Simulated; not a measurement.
Reactions of H6SSi3 (`[SiH3][SiH]1[SiH2]S1`).

Isolated molecules relaxed with PBE0-D4/def2-TZVP; ΔE leaves out vibrations. CBS: MP2 limit from def2 TZ/QZ plus the TZ coupled-cluster correction, frozen cores. This one scheme is used for every species. Functionals use def2-TZVPP. Elements past krypton have def2 core potentials. For Cd, Ge, In outer-core shells are correlated without core-valence functions, which leaves a few kJ/mol of doubt a bond. Scalar relativity is left out up to krypton. Each species was taken in one conformer, which may not be the lowest.

```
                                                                                               reaction  ωB97X-V (kJ/mol)  CCSD(T)/CBS(def2) (kJ/mol)
                    `[SiH3][SiH]1[SiH2]S1` + `[NH2][Cd][OH]` → `[NH2][Cd][O][SiH3]` + `[SiH2]1[SiH2]S1`               -98                         -95
                                `[SiH3][SiH]1[SiH2]S1` + `COB(F)S` → `FB(S)O[SiH3]` + `C[SiH]1[SiH2]S1`              -168                        -175
            `[SiH3][SiH]1[SiH2]S1` + `[OH][GeH2][CH2]Cl` → `Cl[SiH]1[SiH2]S1` + `[OH][GeH2][CH2][SiH3]`              -154                        -158
                        `[SiH3][SiH]1[SiH2]S1` + `OCC[SiH2]Cl` → `[SiH3]CC[SiH2]Cl` + `O[SiH]1[SiH2]S1`              -148                        -154
                                `[SiH3][SiH]1[SiH2]S1` + `CSC(C)F` → `C[SiH]1[SiH2]S1` + `CC(F)S[SiH3]`               -86                         -88
                        `[SiH3][SiH]1[SiH2]S1` + `[NH2][GeH3]` → `[SiH3][NH][GeH3]` + `[SiH2]1[SiH2]S1`               -42                         -42
              `[SiH3][SiH]1[SiH2]S1` + `[NH2][AlH][AlH2]` → `[NH2][AlH][SiH]1[SiH2]S1` + `[AlH2][SiH3]`               -19                         -19
`[SiH3][SiH]1[SiH2]S1` + `[OH][In]([Cl])[O][SiH3]` → `[SiH2]1[SiH2]S1` + `[SiH3][O][In]([Cl])[O][SiH3]`               -86                         -87
                           `[SiH3][SiH]1[SiH2]S1` + `OC(F)(F)F` → `FC(F)(F)O[SiH3]` + `[SiH2]1[SiH2]S1`               -72                         -71
                                     `[SiH3][SiH]1[SiH2]S1` + `OBCO` → `OCBO[SiH3]` + `[SiH2]1[SiH2]S1`               -61                         -62
```

Largest T1 diagnostic: 0.016, for `[NH2][Cd][OH]`.

Wall-clock times of runs on species here (6 to 14 atoms): PBE0-D4/def2-TZVPP single point (26 runs), 1.4 to 18 s each on 2 to 4 threads, plus one NVIDIA H100 GPU for one of the runs; wB97X-V/def2-TZVPP single point (26 runs), 3.2 to 36 s each on 2 to 4 threads, plus one NVIDIA H100 GPU for one of the runs; CCSD(T)/def2-TZVPP single point (26 runs), 4 s to 9.3 min each on 2 to 4 threads, plus one NVIDIA H100 GPU for 4 of the runs; PBE0-D4/def2-TZVP vibrational analysis (18 runs), 36 s to 4.5 min each on 2 to 4 threads. They ran on various AMD EPYC, Arm Neoverse and Intel Xeon processors (where recorded). Some hosts and some GPUs were shared, and the program was a development build.
